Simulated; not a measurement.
Reactions of C$_{2}$H$_{2}$ClN, SMILES `N#CCCl`.

Program: an electronic-structure code. Geometries: PBE0-D4/def2-TZVP. ΔE: electronic, gas phase. CCSD(T)/CBS adds triple-zeta CCSD(T) − MP2 to the extrapolated MP2 energy (def2 sets, frozen cores). This one scheme is used for every species. Functionals use def2-TZVPP. def2 core potentials past Kr. For I outer-core shells are correlated without core-valence functions, which leaves a few kJ/mol of doubt a bond. Each species was taken in one conformer, which may not be the lowest.

| reaction | RPA@PBE/def2-TZVPP (eV) | ωB97M-V (eV) | CCSD(T)/def2-SVP (eV) | LDA (SPW92) (eV) |
| --- | --- | --- | --- | --- |
| `N#CCCl` + `CC#N` → `N#CCC#N` + `CCl` | 0.15 | 0.19 | 0.19 | 0.24 |
| `N#CCCl` + `CCO` → `CCOC#N` + `CCl` | 0.34 | 0.32 | 0.32 | 0.22 |
| `N#CCCl` + CH₃OH → `N#CCCO` + HCl | -0.59 | -0.62 | -0.71 | -0.68 |
| `N#CCCl` + `CCCCl` → `ClCCCCCl` + `C#N` | -0.03 | 0.00 | -0.02 | 0.06 |
| `N#CCCl` + HI → `ClCI` + `C#N` | 0.28 | 0.32 | 0.50 | 0.43 |

(1) Give the CCSD(T)/CBS values in the same order. (Best estimate.)

Largest T1 diagnostic: 0.014, for `C#N`.

## Answers

(1) The program gave: 0.16, 0.37, -0.63, -0.05, 0.21 eV.

Wall-clock times of runs on species here: PBE0-D4/def2-TZVP vibrational analysis (14 runs), 1.5 s to 3.3 min each. They ran on 2 to 4 threads of various AMD EPYC, Arm Neoverse and Intel Xeon processors (where recorded), plus one NVIDIA H100 GPU for one of the runs. Some shared hosts and GPUs; development build.
